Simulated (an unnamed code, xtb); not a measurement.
One start relaxed at several levels (xtb for GFN2-xTB, else the unnamed code in def2-TZVP; the unnamed code runs restricted): C6H6Si, drawn as C#C[C@@H]1C(=C)C1=[SiH2].

```xyz
13

C      1.8044    -1.7360     1.2890
C      1.0577    -0.8074     1.1042
C      0.1516     0.3221     0.8818
C     -2.2281    -0.6251     0.1445
Si     0.8142     1.5372    -1.7805
C      0.1280     0.7593    -0.4732
C     -1.0388    -0.0458     0.1925
H      2.4597    -2.5511     1.4509
H      0.0458     1.1136     1.6520
H     -2.8005    -0.6081    -0.7727
H     -2.6265    -1.1159     1.0219
H      2.1406     2.1581    -1.6510
H      0.0918     1.5990    -3.0595
```
Charge 0, spin multiplicity 1.

Bonds are judged by distance (1.2 times the sum of covalent radii, 1.32 for bridging hydrogen, 1.5 where pieces are held stiffly; atoms across a flat four-ring of two O, N, S or halogen bridges, and doubly bridged s-block atoms, are not joined).

```csv
level,first stationary point,lowering from it (kcal/mol),final structure,point group,C–C bonds (Å),C–Si bonds (Å),C–H bonds (Å),lowest mode (cm⁻¹),"rough cost (core-s, shared machine)"
GFN2-xTB,minimum,0.0,same bonds,C1,1.199 to 1.523,1.747,1.049 to 1.089,64,-
PBE,minimum,0.0,same bonds,C1,1.213 to 1.536,1.714,1.070 to 1.098,83,900
PBE0,minimum,0.0,same bonds,C1,___,___,___,87,2000
```

Problem. Estimate the withheld PBE0 entries.

Solution. 
- PBE0, C–C bonds (Å): 1.201 to 1.521
- PBE0, C–Si bonds (Å): 1.697
- PBE0, C–H bonds (Å): 1.064 to 1.090

GFN2-xTB: Another start of this set ends 23.2 kcal/mol lower at this level (bonds 5 C–C, 5 C–H, 2 C–Si, 1 H–Si; C1).
PBE: Another start of this set ends 55.3 kcal/mol lower at this level (C1=CC2=C[Si@H]2C=C1; C1).
PBE0: Another start of this set ends 58.0 kcal/mol lower at this level (C1=CC2=C[Si@H]2C=C1; C1).
